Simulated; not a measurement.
All-electron atom: Hg2+ in [Xe] 4f14 5d10 (the NIST ground configuration). Calculated with a radial shooting solver on a logarithmic mesh with Libxc functionals: non-relativistic Kohn-Sham, PBE, spin-polarised, spherical densities, point nucleus; relativity is left out, which matters for an element this heavy.

Radial electron density D(r) = 4 pi r^2 rho(r):

```
   r/bohr * D(r) (the largest magnitude, 144, reaches the edge; | marks zero)
 0.001018 | *
 0.001294 | *
 0.001645 |   *
 0.002108 |     *
  0.00268 |       *
 0.003406 |           *
  0.00433 |                *
 0.005505 |                     *
 0.006998 |                           *
 0.008897 |                                 *
  0.01131 |                                     *
  0.01438 |                                      *
  0.01828 |                                     *
  0.02342 |                                   *
  0.02978 |                                     *
  0.03785 |                                           *
  0.04812 |                                                   *
  0.06117 |                                                      *
  0.07776 |                                                 *
  0.09886 |                                            *
   0.1257 |                                                *
   0.1598 |                                                  *
   0.2031 |                                        *
   0.2603 |                             *
   0.3309 |                                *
   0.4206 |                                 *
   0.5347 |                     *
   0.6797 |          *
   0.8641 |        *
    1.098 |      *
    1.396 |    *
    1.775 | *
    2.257 |*
    2.892 *
    3.676 *
    4.674 *
    5.941 *
```

D(r) has 4 maxima, at r = 0.0141, 0.0583, 0.149, 0.379 bohr, and minima at 0.0246, 0.0997, 0.271 bohr, inside which lie 1.94, 11.45, 30.42 electrons.

Run time: the run behind this took 0.46 s of wall time on one thread (processor not recorded).
